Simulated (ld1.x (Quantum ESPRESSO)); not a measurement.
## cobalt (Co): ultrasoft pseudisation with PBE, scalar-relativistic reference atom.

The input file (ld1.x (Quantum ESPRESSO) 7.5):

```
&input
   title='Co', zed=27., rel=1, dft='PBE', iswitch=3,
   config='[Ar] 3d7 4s0 4p0',
   nld=3, rlderiv=2.30, eminld=-8.0, emaxld=5.0, deld=0.04
 /
 &inputp
   pseudotype=3, tm=.true., lloc=-2, rcloc=0.40,
   nlcc=.false.,
   which_augfun='PSQ', rmatch_augfun=0.30,
   file_pseudopw='Co.UPF', file_wfcaegen='ae.wfc', file_wfcncgen='nc.wfc', file_beta='beta', file_chi='chi', file_wfcusgen='us.wfc'
 /
6
4S  1  0   0.00   0.00  1.75  2.10  0.0
4S  1  0   0.00  -0.85  1.75  2.10  0.0
3P  2  1   6.00   0.00  0.30  0.35  0.0
4P  3  1   0.00   0.00  0.30  0.35  0.0
3D  3  2   7.00   0.00  0.65  0.85  0.0
3D  3  2   0.00   0.45  0.65  0.85  0.0
 &test
   configts(1)='3p6 3d7 4s0 4p0'
 /
```

Command:

```bash
ld1.x < Co.in > Co.out
```

Resulting log (shortened: banner, matrices, multipoles, cross overlaps and the repeated all-electron block are left out):

```
[... start of the log left out ...]
     Ekin =    2820.406555 Ry,    1410.203278 Ha,   38373.586070 eV
     Encl =   -6635.590034 Ry,   -3317.795017 Ha,  -90281.801688 eV
     Eh   =    1148.620676 Ry,     574.310338 Ha,   15627.780431 eV
     Exc  =    -117.834621 Ry,     -58.917311 Ha,   -1603.221697 eV

     normalization and overlap integrals

     s(1S/1S) =  1.000000  <r> =   0.0562  <r2> =    0.0042  r(max) =   0.0366
     s(2S/2S) =  1.000000  <r> =   0.2554  <r2> =    0.0770  r(max) =   0.2131
     s(2P/2P) =  1.000000  <r> =   0.2249  <r2> =    0.0621  r(max) =   0.1723
     s(3S/3S) =  1.000000  <r> =   0.7743  <r2> =    0.6924  r(max) =   0.6731
     s(3P/3P) =  1.000000  <r> =   0.8164  <r2> =    0.7864  r(max) =   0.6816
     s(3D/3D) =  1.000000  <r> =   1.0215  <r2> =    1.3599  r(max) =   0.6648
     s(4S/4S) =  1.000000  <r> =   2.4230  <r2> =    6.6619  r(max) =   2.0994
     s(4P/4P) =  1.000000  <r> =   2.9038  <r2> =    9.6026  r(max) =   2.5009

     ------------------------ End of All-electron run ------------------------

     --------------------- Generating US pseudopotential ---------------------

      Generating local potential from pseudized AE potential:
      Matching radius rcloc =   0.4000
      Enforcing V''(0)=0 (lloc=-2)

      Local pseudo, rcloc= 0.398 Estimated cut-off energy=   192.30 Ry
      Wfc-us  4S rcutus= 2.126  Estimated cut-off energy=     9.88 Ry
      Wfc-us  4S rcutus= 2.126  Estimated cut-off energy=    10.98 Ry
      Wfc-us  3P rcutus= 0.351  Estimated cut-off energy=  1254.38 Ry
      l=   1 integral=    0.000021644 r(ikk)     0.423866443

 %%%%%%%%%%%%%%%%%%%%%%%%%%%%%%%%%%%%%%%%%%%%%%%%%%%%%%%%%%%%%%%%%%%%%%%%%%%%%%
     Error in routine compute_chi (1):
     chi too large beyond r_c
 %%%%%%%%%%%%%%%%%%%%%%%%%%%%%%%%%%%%%%%%%%%%%%%%%%%%%%%%%%%%%%%%%%%%%%%%%%%%%%

     stopping ...
```

The run stopped because the function χ = (ε − T − V_loc)φ does not vanish beyond the cutoff radius.

The run took about 0.11 s on one core of a shared server CPU.
